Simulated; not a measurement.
Lu, 71 electrons, occupied as [Xe] 4f14 5d1 6s2. Method: scalar-relativistic Kohn-Sham, PBE, spin-polarised, spherical densities, finite nucleus; open shells are filled with parallel spins first (spin-orbit coupling, left out, can overturn this in heavy ions); Fermi nuclear charge, rms radius 5.37 fm; computed with a radial shooting solver on a logarithmic mesh with Libxc functionals.

Normalised radial functions P(r) = r R(r), r in bohr:

| r | 5d up |
|---|---|
| 0.001858 | 0.0000 |
| 0.002559 | 0.0000 |
| 0.003524 | 0.0001 |
| 0.004892 | 0.0002 |
| 0.006736 | 0.0005 |
| 0.009277 | 0.0011 |
| 0.01278 | 0.0026 |
| 0.01774 | 0.0059 |
| 0.02442 | 0.0129 |
| 0.03363 | 0.0267 |
| 0.04632 | 0.0511 |
| 0.0643 | 0.0893 |
| 0.08855 | 0.1317 |
| 0.1219 | 0.1533 |
| 0.1679 | 0.1118 |
| 0.2331 | -0.0197 |
| 0.321 | -0.1778 |
| 0.4421 | -0.2315 |
| 0.6088 | -0.0918 |
| 0.8452 | 0.1889 |
| 1.164 | 0.4491 |
| 1.603 | 0.5855 |
| 2.207 | 0.5808 |
| 3.064 | 0.4831 |
| 4.22 | 0.3430 |
| 5.811 | 0.1954 |
| 8.003 | 0.0862 |
| 11.11 | 0.0256 |
| 15.3 | 0.0048 |

5d up: eigenvalue -1.951 eV, 2 radial nodes at r = 0.224, 0.685 bohr, <r> = 2.89 bohr, 90 % of the charge inside 4.90 bohr.

Time and hardware: the calculation behind this took 0.46 s (wall time) on one thread (processor not recorded).
